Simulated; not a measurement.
Fm X, 91 electrons, occupied as [Hg] 5f(5/2: 6, 7/2: 0) 6p(1/2: 1, 3/2: 4) (not the ground configuration). Method: Dirac Kohn-Sham, BLYP, spin-unpolarised, spherical densities, finite nucleus; Fermi nuclear charge, rms radius 5.89 fm (estimated from 0.836 A^(1/3) + 0.57 fm); computed with a radial shooting solver on a logarithmic mesh with Libxc functionals.

Normalised radial functions P(r) = r R(r) (large component), r in bohr:

r	5d5/2	5f5/2
0.001585	0.0001	0.0000
0.002442	0.0003	0.0000
0.003761	0.0010	0.0000
0.005747	0.0033	0.0000
0.008852	0.0104	0.0002
0.01363	0.0312	0.0009
0.021	0.0865	0.0040
0.03235	0.2101	0.0162
0.04983	0.4139	0.0579
0.07676	0.5651	0.1745
0.1182	0.2987	0.4049
0.1821	-0.4791	0.6275
0.2805	-0.7143	0.4397
0.4321	0.4487	-0.3637
0.6603	1.3704	-1.0951
1.017	0.8425	-1.0049
1.567	0.1685	-0.4253
2.413	0.0083	-0.0696
3.717	0.0001	-0.0027

5d5/2: eigenvalue -280.48 eV, 2 radial nodes at r = 0.142, 0.379 bohr, <r> = 0.738 bohr, 90 % of the charge inside 1.06 bohr. 5f5/2: eigenvalue -148.81 eV, 1 radial node at r = 0.365 bohr, <r> = 0.904 bohr, 90 % of the charge inside 1.36 bohr.

The run behind this took 0.24 s of wall time on one thread (processor not recorded).
